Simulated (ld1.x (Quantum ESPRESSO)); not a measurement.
## Configuration tests for Sm (Z = 62) (PAW)

```json
{
 "Element": "samarium",
 "Generator": "ld1.x (Quantum ESPRESSO) 7.5",
 "Type": "PAW",
 "Functional": "PBE",
 "Relativity": "scalar-relativistic",
 "Frozen core": "[Kr] 4d10",
 "Valence charge": "16",
 "Reference configuration": "4f6 5s2 5p6 5d1 6s1 6p0",
 "Partial waves": "5s (bound): rcut 1.85, rcutus 2.15 bohr; 6s (bound): rcut 1.85, rcutus 2.15 bohr; 5p (bound): rcut 2.20, rcutus 2.35 bohr; 6p (bound, empty): rcut 2.20, rcutus 2.35 bohr; 5d (bound): rcut 3.00, rcutus 3.55 bohr; 5d channel at 4.45 Ry: rcut 3.00, rcutus 3.55 bohr; 4f (bound): rcut 1.05, rcutus 1.30 bohr; 4f channel at 0.7 Ry: rcut 1.05, rcutus 1.30 bohr",
 "Local potential": "all-electron potential smoothed inside 1.00 bohr (lloc = -1)",
 "Core correction": "Bessel-smoothed model core inside 0.70 bohr",
 "Augmentation charge": "PSQ, radius 1.00 bohr"
}
```

Energies are relative to the spin-unpolarised reference configuration 4f6 5s2 5p6 5d1 6s1 6p0; without spin polarisation the order of configurations can differ from experiment. Not all tests gave a result: test run stopped at test 5 of 7 (negative rho). The frozen-core shift is the all-electron ΔE with the core orbitals held at their reference shape minus the fully relaxed ΔE.

Its overlap operator is not positive definite in a basis up to 400 Ry (lowest eigenvalue p -0.13), so the file is unfit for use: the generalised eigenproblem breaks down once the basis is large enough, and its test numbers describe a broken file.

| valence configuration | charge | ΔE all-electron (eV) | error AE − PS (meV) | frozen-core shift (meV) |
| --- | --- | --- | --- | --- |
| 4f6 5s2 5p6 5d0 6s2 6p0 | 0 | -2.007 | +0.2 | -0.1 |
| 4f6 5s2 5p6 5d0 6s1 6p0 | +1 | 3.939 | -2.9 | +2.9 |
| 4f6 5s2 5p6 5d0 6s0 6p0 | +2 | 15.028 | -7.7 | +7.8 |
| 4f6 5s2 5p6 5d0 6s0 6p2 | 0 | 3.001 | -3.5 | +2.7 |

A variational frozen-core shift is positive and of second order in the change. This column holds negative values, so the frozen-core run of ld1.x carries numerical noise or an error of first order here, and the column gives no more than the rough size of the effect.

Note: ghost state, extra bound levels that the all-electron valence spectrum of the same l lacks: s at -88.4 eV (p not tested). A true bound ghost makes a file unfit for plane-wave use.

Timing: the run behind this took 5.4 s on one thread (processor not recorded).
